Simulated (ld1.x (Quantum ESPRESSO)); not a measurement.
## Po (Z = 84), TM: configuration errors across variants

polonium, norm-conserving Troullier–Martins (Kleinman–Bylander form), made with ld1.x (Quantum ESPRESSO) 7.5 (PBEsol, scalar-relativistic). Core [Xe] 4f14 5d10, reference 6s2 6p3.5 (charge +0.5). Waves: 6s (bound): rc 1.90 bohr; 6d channel at -0.1 Ry: rc 2.50 bohr; 6p (bound): rc 2.35 bohr. Local part: the p channel. Core correction: none.

All-electron excitation energies from the reference (eV): (1) 6s2 6p4 -3.702; (2) 6s2 6p3 5.545; (3) 6s2 6p2 22.595; (4) 6s1 6p5 7.790; (5) 6s0 6p6 19.609; (6) 6s2 6p0 82.781; (7) 6s2 6p4.3 -5.094.

3 further variants failed, have other tests or too few solved ones, and are left out.

Errors AE − PS in meV (a dash: test not solved or not reliable):

```tsv
change	(1)	(2)	(3)	(4)	(5)	(6)	(7)	bound ghosts
base	+1.2	-3.6	-23	+4.3	+26	-64	+1.2	none
all radii scaled by about 1.18 (s 2.24, p 2.76, d 2.94 bohr)	+1.6	-3.2	-20	+4.6	+25	-78	+2.1	none
wave 6p (bound): rc 2.35 bohr becomes 6p (bound): rc 3.44 bohr	+2.8	-2.3	-19	+24	+109	-240	+5.3	none
wave 6s (bound): rc 1.90 bohr becomes 6s (bound): rc 2.56 bohr	+1.4	-3.3	-18	-9.7	+0.6	-14	+1.5	none
wave 6d channel at -0.1 Ry: rc 2.50 bohr becomes 6d channel at 0.61 Ry: rc 2.50 bohr	+1.2	-3.6	-23	+4.3	+26	-64	+1.2	none
```

Problem. Give the same row for: local potential all-electron potential smoothed inside 2.05 bohr (lloc = -1).

Solution. +2.0, -2.4, -0.6, +5.0, +29, +285, +3.0; bound ghosts: none.

Cost: 6 timed runs behind this took 4.1 to 6.5 s of wall time each (median 4.3 s), on one thread (processor not recorded).
